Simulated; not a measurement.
Results of a calculation; reference values are marked as such.
Pu LXI, configuration [Ar] 3d10 4s2 4p4.

Level of theory: scalar-relativistic Kohn-Sham, BLYP, spin-polarised, spherical densities, finite nucleus; open shells are filled with parallel spins first (spin-orbit coupling, left out, can overturn this in heavy ions); Fermi nuclear charge, rms radius 5.8948 fm (a radial shooting solver on a logarithmic mesh with Libxc functionals).

Energy parts (eV):
total: -723006.25
kinetic: 870873.94
electron-nucleus: -1705655.89
Hartree: 121271.04
exchange-correlation: -9495.35

Orbitals (lengths in bohr, moments of r in powers of bohr; r(90%) holds 90 % of the orbital's charge):
| orbital | occ. | eigenvalue (eV) | r(90%) | <1/r> |
|---|---|---|---|---|
| 1s up | 1 | -125767.9 | 0.0245 | 127.4 |
| 1s down | 1 | -125764.8 | 0.0245 | 127.4 |
| 2s up | 1 | -26586.59 | 0.0866 | 30.10 |
| 2s down | 1 | -26584.89 | 0.0866 | 30.10 |
| 2p up | 3 | -22561.87 | 0.0849 | 24.87 |
| 2p down | 3 | -22559.35 | 0.0849 | 24.86 |
| 3s up | 1 | -9247.050 | 0.207 | 11.26 |
| 3s down | 1 | -9244.446 | 0.207 | 11.26 |
| 3p up | 3 | -8122.696 | 0.216 | 9.803 |
| 3p down | 3 | -8119.771 | 0.216 | 9.804 |
| 3d up | 5 | -7215.052 | 0.202 | 9.071 |
| 3d down | 5 | -7212.333 | 0.202 | 9.072 |
| 4s up | 1 | -4478.726 | 0.396 | 5.485 |
| 4s down | 1 | -4466.355 | 0.396 | 5.490 |
| 4p up | 3 | -4058.993 | 0.418 | 4.935 |
| 4p down | 1 | -4046.455 | 0.418 | 4.937 |

The highest occupied level is 4p down at -4046.5 eV. The electron density at the nucleus is 8.038e+06 e/bohr^3 (large components only). For comparison, the ionisation energy in NIST's Atomic Spectra Database is 3993 eV (theoretical). In exact Kohn-Sham theory the highest level is minus the ionisation energy; the functional's error, spin-orbit coupling or QED terms that a run lacks, the filling of open shells and the uncertainty of a tabulated value can all part the two. Spin moment in Bohr magnetons: 2. The spin density at the nucleus is -145.2 e/bohr^3 (1s -119.9, 2s 37.1, 3s 23.0, 4s -85.4). Summed over all electrons, <r^2> = 0.9846 bohr^2, which gives a Langevin (diamagnetic) susceptibility term of -0.78 x 10^-6 cm^3/mol.

The run behind this needed 0.18 s on one thread (processor not recorded).
